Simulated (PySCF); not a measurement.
Input for PySCF:
```python
from pyscf import gto, scf

mol = gto.M(
    atom='''
C    -0.14950000   -0.00800000   -0.00390000
Cl    1.62070000    0.08660000    0.04210000
H    -0.43590000   -0.64780000   -0.83250000
H    -0.49370000   -0.42530000    0.93700000
H    -0.54150000    0.99450000   -0.14280000
''',
    basis='def2-svp',
    spin=2,
    verbose=3,
)

mf = scf.UHF(mol)
mf.kernel()
mf.analyze()
```

### Question
What does this run give for the nuclear repulsion energy, number of basis functions, HOMO energy, <S^2>, dipole moment?

### Answer

```json
{
 "nuclear_repulsion_energy": "51.5765 Eh",
 "number_of_basis_functions": "47",
 "HOMO energy": "-4.36 eV",
 "<S^2>": "2.013",
 "dipole_moment": "0.85 D"
}
```

The input sets `spin=2`, so these values belong to a triplet, an excited state of chloromethane, whose ground state is a closed-shell singlet. The HOMO is the highest occupied spin-up orbital. The SCF solution isn't shown to be the lowest triplet.
